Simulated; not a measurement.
A set of 12 reactions (hydrogenolysis), with CCSD(T)/CBS values in kJ/mol:

| reaction | ΔE |
| --- | --- |
| `C[N](C)[Zn][Br]` + H₂ → `C[N](C)[ZnH]` + HBr | 133.3 |
| `NC[Se][SiH3]` + H₂ → `NC[SeH]` + SiH₄ | 50.4 |
| `CC(N)O` + H₂ → `CCN` + H₂O | -68.1 |
| `NC#[C][GeH3]` + H₂ → `C#CN` + GeH₄ | 2.9 |
| `[SiH3][SiH]1CC1` + H₂ → `C1C[SiH2]1` + SiH₄ | -9.4 |
| `C[SiH2][B](N)[AlH2]` + H₂ → `C[SiH2]BN` + `[AlH3]` | -45.6 |
| `CC1(O)C[SiH2]1` + H₂ → `OC1C[SiH2]1` + CH₄ | -49.2 |
| `[CH3][AlH][S]C` + H₂ → `C[S][AlH2]` + CH₄ | -23.4 |
| `[F][Ge]([F])([Cl])[Br]` + H₂ → `[F][GeH]([Cl])[Br]` + H–F | 30.3 |
| `O[SiH2]B(F)Br` + H₂ → `FB([SiH3])Br` + H₂O | 61.3 |
| `[CH3][GaH][CH2]F` + H₂ → `[CH3][GaH][CH3]` + H–F | -135.6 |
| `CNC(C)F` + H₂ → `CNCF` + CH₄ | -47.1 |

Gas-phase electronic energies from the program, PBE0-D4/def2-TZVP geometries. CCSD(T)/CBS adds triple-zeta CCSD(T) − MP2 to the extrapolated MP2 energy (def2 sets, frozen cores). This one scheme is used for every species. DFT in def2-TZVPP. B3LYP here is the variant with VWN-RPA as its local correlation; programs differ in this. For Br, Ga, Ge, Se outer-core shells are correlated without core-valence functions, which leaves a few kJ/mol of doubt a bond. Scalar relativity is left out up to krypton. Each species was taken in one conformer, which may not be the lowest.

Task: Give the mean, mean absolute and largest difference (level minus CCSD(T)/CBS, kJ/mol) for: PBE-D4, r2SCAN-D4, PBE0-D4, B3LYP-D4, ωB97X-V, B2PLYP, PBE, r2SCAN, HF/def2-TZVPP, SCS-MP2/def2-TZVPP, CCSD/def2-TZVPP, CCSD(T)/def2-TZVPP, HF/def2-QZVPP, MP2/def2-QZVPP. (Estimate.)

Result: Computed: 
```
             level   mean  mean absolute  largest
            PBE-D4    3.0            7.1    -19.1
         r2SCAN-D4    3.9            5.6     14.1
           PBE0-D4   -0.4            4.1    -11.3
          B3LYP-D4   -0.7            6.0     16.0
           ωB97X-V   -0.4            5.8     14.8
            B2PLYP   -4.0            7.0    -11.4
               PBE   -1.6            7.4    -21.1
            r2SCAN    2.6            5.1     13.9
     HF/def2-TZVPP  -15.9           17.6    -36.0
SCS-MP2/def2-TZVPP   -1.5            4.9     -8.9
   CCSD/def2-TZVPP   -5.4            5.8    -12.1
CCSD(T)/def2-TZVPP   -1.5            3.4    -12.3
     HF/def2-QZVPP  -15.9           18.2    -36.5
    MP2/def2-QZVPP    3.0            4.4      8.9
```

The largest T1 diagnostic in the set is 0.015, for `C[N](C)[ZnH]` (customary mark 0.02).

CCSD(T)/CBS is a level of theory with its own doubt, and the functionals carry their triple-zeta basis error, so these figures describe this set and don't rank the functionals.

Wall times of runs on species here (2 to 14 atoms): PBE-D4/def2-TZVPP single point (32 runs), 0.1 to 7.5 s each on 2 to 4 threads, plus one NVIDIA H100 GPU for one of the runs; r2SCAN-D4/def2-TZVPP single point (32 runs), 0.2 to 11 s each on 2 to 4 threads, plus one NVIDIA H100 GPU for one of the runs; CCSD(T)/def2-QZVPP single point (9 runs), 0.15 s to 2.9 min each on 2 threads; wB97X-V/def2-TZVPP single point (32 runs), 0.15 to 16 s each on 2 to 4 threads, plus one NVIDIA H100 GPU for one of the runs; MP2/def2-QZVPP single point (21 runs), 8.5 to 35 s each on 2 to 4 threads; PBE0-D4/def2-TZVP vibrational analysis (28 runs), 0.15 s to 6.3 min each on 2 to 4 threads, plus one NVIDIA H100 GPU for one of the runs. They ran on various AMD EPYC, Arm Neoverse and Intel Xeon processors (where recorded). Some hosts and some GPUs were shared, and the program was a development build.
